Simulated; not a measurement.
C2H8N2Si can be A, `C[SiH2]C(=N)N`, or B, `CN(C)[Si]N`.

Calculated with an electronic-structure code (gas phase, PBE0-D4/def2-TZVP geometries, no zero-point term in ΔE). CBS: MP2 limit from def2 TZ/QZ plus the TZ coupled-cluster correction, frozen cores. DFT in def2-TZVPP. B3LYP here is the variant with VWN-RPA as its local correlation; programs differ in this. One conformer a species, not always the lowest.

Task: Which is lower in electronic energy at CCSD(T)/CBS, and by how much? (An estimate is asked.)

Result: Computed: B, by 60.6 kJ/mol.

Task: Give E(B) − E(A) in kJ/mol with CCSD/def2-TZVPP, B3LYP, PBE-D4, MP2/def2-TZVPP, PBE0-D4, B3LYP-D4, B2PLYP. (An estimate is asked.)

Result: The calculation gave: CCSD/def2-TZVPP -62.6, B3LYP -51.0, PBE-D4 -47.8, MP2/def2-TZVPP -60.7, PBE0-D4 -51.9, B3LYP-D4 -54.9, B2PLYP -54.3. None reverses the order clearly.

Largest T1 diagnostic: 0.013.

In def2-TZVPP, CCSD(T) changes the Hartree–Fock value by −15.1 kJ/mol (the triples alone add +2.2 kJ/mol) and MP2 changes it by −15.4 kJ/mol. From PBE to PBE0 (25 % exact exchange), in def2-TZVPP and without D4, E(B) − E(A) moves by −4.5 kJ/mol.

Wall times of runs on species here (13 atoms): PBE-D4/def2-TZVPP single point (2 runs), 2.8 to 3.2 s each; CCSD(T)/def2-TZVPP single point (2 runs), 3.7 to 4.5 min each. They ran on 4 threads of Arm Neoverse V1. The hosts were shared with other jobs. The program was a development build.
